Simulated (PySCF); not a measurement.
Field gradients from PBE0/pcSseg-1 densities (PySCF, non-relativistic) at GFN2-xTB geometries, isolated species, one conformer each; χzz is the principal value of largest magnitude, with Q(17O) = −0.0256 b, Q(14N) = 0.02044 b, Q(35Cl) = −0.0817 b. GFN2-xTB bond lengths can be off by several hundredths of an ångström, more for odd bonds, and the gradients follow them. A larger basis could move these couplings by a tenth or more.

Question: These 17O couplings (χzz in MHz, η) are listed in rising order: (-9.667, 0.45); (-7.664, 0.17); (-6.420, 0.20); (9.097, 0.27); (10.08, 0.52); (12.43, 0.60). Assign them to: O6 (enolate oxygen) in `[H]/[N:9]=[CH:8]\[CH2:7]/[C:5](=[CH:4]/[C:2]([CH3:1])=[O:3])[O-:6]`; the carbonyl oxygen of `CC[C@H](C)C(F)(F)C(=O)Cl`; O5 (oxygen singly bound to a carbonyl carbon) in `[CH2:1]=[N:2][Si@H:3]([SiH3:4])[O:5][C:6](=[O:7])[SiH3:8]`; O5 (carbonyl oxygen) in `[CH3:1][O:2][CH2:3][C:4](=[O:5])[SiH2:6][CH2:7][Cl:8]`; O2 (silyl ether oxygen) in `[SiH3:1][O:2][C@:3]1([CH2:4][Cl:5])[CH2:6][CH2:7][O:8]1`; O7 (siloxane oxygen) in `[N:1]#[C:2][CH2:3][SiH2:4][O:5][SiH2:6][O:7][SiH3:8]`.

Answer: -9.667 MHz, η 0.45: O2 (silyl ether oxygen) in `[SiH3:1][O:2][C@:3]1([CH2:4][Cl:5])[CH2:6][CH2:7][O:8]1`; -7.664 MHz, η 0.17: O5 (oxygen singly bound to a carbonyl carbon) in `[CH2:1]=[N:2][Si@H:3]([SiH3:4])[O:5][C:6](=[O:7])[SiH3:8]`; -6.420 MHz, η 0.20: O7 (siloxane oxygen) in `[N:1]#[C:2][CH2:3][SiH2:4][O:5][SiH2:6][O:7][SiH3:8]`; 9.097 MHz, η 0.27: O6 (enolate oxygen) in `[H]/[N:9]=[CH:8]\[CH2:7]/[C:5](=[CH:4]/[C:2]([CH3:1])=[O:3])[O-:6]`; 10.08 MHz, η 0.52: the carbonyl oxygen of `CC[C@H](C)C(F)(F)C(=O)Cl`; 12.43 MHz, η 0.60: O5 (carbonyl oxygen) in `[CH3:1][O:2][CH2:3][C:4](=[O:5])[SiH2:6][CH2:7][Cl:8]`.

Question: These 14N couplings (χzz in MHz, η) are listed in rising order: (-5.544, 0.00); (-5.245, 0.35); (-4.883, 0.77); (-4.601, 0.20); (-2.972, 0.43); (-2.023, 0.77). Assign them to: the C=N nitrogen of `C=N[Si@H]([SiH3])OC(=O)[SiH3]`; N5 (cyano nitrogen) in `[CH3:1][CH2:2][Si@@H:3]([C:4]#[N:5])[CH2:6][NH:7][SiH2:8][PH2:9]`; N5 (pyridine-type nitrogen) in `[CH3:1][S:2][c:3]1[cH:4][n:5][c:6]([S:7][CH3:8])[n:9][n:10]1`; the imine nitrogen of `[H]/N=C\C/C([O-])=C/C(C)=O`; N3 (pyrrole-type nitrogen) in `[CH3:1][SiH2:2][n:3]1[cH:4][n:5][cH:6][c:7]1[F:8]`; N7 (pyrrole-type nitrogen) in `[CH2:1]=[CH:2][c:3]1[p:4][cH:5][n:6][n:7]1[CH:8]([CH3:9])[CH3:10]`.

Answer: -5.544 MHz, η 0.00: N5 (cyano nitrogen) in `[CH3:1][CH2:2][Si@@H:3]([C:4]#[N:5])[CH2:6][NH:7][SiH2:8][PH2:9]`; -5.245 MHz, η 0.35: N5 (pyridine-type nitrogen) in `[CH3:1][S:2][c:3]1[cH:4][n:5][c:6]([S:7][CH3:8])[n:9][n:10]1`; -4.883 MHz, η 0.77: the C=N nitrogen of `C=N[Si@H]([SiH3])OC(=O)[SiH3]`; -4.601 MHz, η 0.20: the imine nitrogen of `[H]/N=C\C/C([O-])=C/C(C)=O`; -2.972 MHz, η 0.43: N7 (pyrrole-type nitrogen) in `[CH2:1]=[CH:2][c:3]1[p:4][cH:5][n:6][n:7]1[CH:8]([CH3:9])[CH3:10]`; -2.023 MHz, η 0.77: N3 (pyrrole-type nitrogen) in `[CH3:1][SiH2:2][n:3]1[cH:4][n:5][cH:6][c:7]1[F:8]`.

Question: These 35Cl couplings (χzz in MHz, η) are listed in rising order: (-77.86, 0.02); (-72.82, 0.03); (-64.49, 0.38). Assign them to: the chlorine bonded to C of `CC[C@H](C)C(F)(F)C(=O)Cl`; the alkyl chlorine of `ClC[SiH]1OCCCO1`; the alkyl chlorine of `CO/C=C\[C@@H](Cl)[SiH2]O`.

Answer: -77.86 MHz, η 0.02: the alkyl chlorine of `ClC[SiH]1OCCCO1`; -72.82 MHz, η 0.03: the alkyl chlorine of `CO/C=C\[C@@H](Cl)[SiH2]O`; -64.49 MHz, η 0.38: the chlorine bonded to C of `CC[C@H](C)C(F)(F)C(=O)Cl`.

All sites together:

```
nucleus                                                                                                        site  Vzz (au)     η  χzz (MHz)
    17O                   O6 (enolate oxygen) in [H]/[N:9]=[CH:8]\[CH2:7]/[C:5](=[CH:4]/[C:2]([CH3:1])=[O:3])[O-:6]    -1.512  0.27      9.097
    17O                                                             the carbonyl oxygen of CC[C@H](C)C(F)(F)C(=O)Cl    -1.676  0.52      10.08
    17O  O5 (oxygen singly bound to a carbonyl carbon) in [CH2:1]=[N:2][Si@H:3]([SiH3:4])[O:5][C:6](=[O:7])[SiH3:8]     1.274  0.17     -7.664
    17O                               O5 (carbonyl oxygen) in [CH3:1][O:2][CH2:3][C:4](=[O:5])[SiH2:6][CH2:7][Cl:8]    -2.067  0.60      12.43
    17O                          O2 (silyl ether oxygen) in [SiH3:1][O:2][C@:3]1([CH2:4][Cl:5])[CH2:6][CH2:7][O:8]1     1.607  0.45     -9.667
    17O                                O7 (siloxane oxygen) in [N:1]#[C:2][CH2:3][SiH2:4][O:5][SiH2:6][O:7][SiH3:8]     1.067  0.20     -6.420
    14N                                                           the C=N nitrogen of C=N[Si@H]([SiH3])OC(=O)[SiH3]    -1.017  0.77     -4.883
    14N                     N5 (cyano nitrogen) in [CH3:1][CH2:2][Si@@H:3]([C:4]#[N:5])[CH2:6][NH:7][SiH2:8][PH2:9]    -1.154  0.00     -5.544
    14N                 N5 (pyridine-type nitrogen) in [CH3:1][S:2][c:3]1[cH:4][n:5][c:6]([S:7][CH3:8])[n:9][n:10]1    -1.092  0.35     -5.245
    14N                                                            the imine nitrogen of [H]/N=C\C/C([O-])=C/C(C)=O    -0.958  0.20     -4.601
    14N                             N3 (pyrrole-type nitrogen) in [CH3:1][SiH2:2][n:3]1[cH:4][n:5][cH:6][c:7]1[F:8]    -0.421  0.77     -2.023
    14N             N7 (pyrrole-type nitrogen) in [CH2:1]=[CH:2][c:3]1[p:4][cH:5][n:6][n:7]1[CH:8]([CH3:9])[CH3:10]    -0.619  0.43     -2.972
   35Cl                                                        the chlorine bonded to C of CC[C@H](C)C(F)(F)C(=O)Cl     3.359  0.38     -64.49
   35Cl                                                                       the alkyl chlorine of ClC[SiH]1OCCCO1     4.056  0.02     -77.86
   35Cl                                                              the alkyl chlorine of CO/C=C\[C@@H](Cl)[SiH2]O     3.793  0.03     -72.82
```

Time and hardware: 12 timed runs behind this (PBE0/pcSseg-1 NMR shielding; inputs of 15 to 22 atoms) took 31 s to 2.7 min of wall time each (median 55 s), on one thread of various Arm Neoverse and Intel Xeon processors (where recorded). Some hosts were shared, so the times are rough.
